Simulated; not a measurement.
All-electron atom: Kr4+ in [Ar] 3d10 4s2 4p2. Calculated with a radial shooting solver on a logarithmic mesh with Libxc functionals: scalar-relativistic Kohn-Sham, exchange-only PBE, spin-polarised, spherical densities, finite nucleus; open shells are filled with parallel spins first; Fermi nuclear charge, rms radius 4.1884 fm.

Unscreened Slater integrals over Kohn-Sham orbitals (hartree). They are taken over the spin-up orbitals.

\begin{tabular}{lr}
integral & value \\ \hline
F0(4p,4p) & 0.56132 \\
F2(4p,4p) & 0.29938 \\
F0(4p,4s) & 0.59106 \\
G1(4p,4s) & 0.40166 \\
F0(4p,3d) & 0.72150 \\
F2(4p,3d) & 0.16551 \\
G1(4p,3d) & 0.056921 \\
G3(4p,3d) & 0.053300 \\
F0(4p,3p) & 0.72321 \\
F2(4p,3p) & 0.16112 \\
G0(4p,3p) & 0.041639 \\
G2(4p,3p) & 0.048816 \\
F0(4s,4s) & 0.62731 \\
F0(4s,3d) & 0.79361 \\
G2(4s,3d) & 0.071768 \\
F0(4s,3p) & 0.79585 \\
G1(4s,3p) & 0.059668 \\
F0(3d,3d) & 1.6552 \\
F2(3d,3d) & 0.79622 \\
F4(3d,3d) & 0.50168 \\
F0(3d,3p) & 1.6544 \\
F2(3d,3p) & 0.79554 \\
G1(3d,3p) & 0.95669 \\
G3(3d,3p) & 0.59562 \\
F0(3p,3p) & 1.6709 \\
F2(3p,3p) & 0.83843 \\
\end{tabular}

Derived for the open shells (J is the average intra-shell exchange parameter used in DFT+U). 4p: J = F2/5 = 0.05988 hartree; in LS coupling 1D lies 6 F2/25 = 0.07185 hartree above 3P.

Run time: the run behind this took 0.23 s of wall time on one thread (processor not recorded).
